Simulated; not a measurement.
Question: Coulomb parameter of the 4d shell of the palladium ion Pd2+ in the model configuration [Kr] 4d7 5s1, as a second difference U = [E(n + 0.5) + E(n - 0.5) - 2 E(n)] / (0.5)^2 with all orbitals relaxed. "Bare": the charge of the atom changes with n. "Screened": the 5s shell takes up the change at fixed total charge, which measures U(4d,4d) + U(5s,5s) - 2 U(4d,5s). Method: scalar-relativistic Kohn-Sham, BLYP, spin-unpolarised, spherical densities, finite nucleus; Fermi nuclear charge, rms radius 4.5318 fm; computed with a radial shooting solver on a logarithmic mesh with Libxc functionals. Estimate both.

Answer: U(bare) = 13.977 eV, U(screened by 5s) = 2.309 eV, against the Slater integral F0(4d,4d) = 18.537 eV with frozen orbitals.

Cost: 5 timed runs behind this took 0.12 to 0.18 s of wall time each (median 0.15 s), on one thread (processor not recorded).
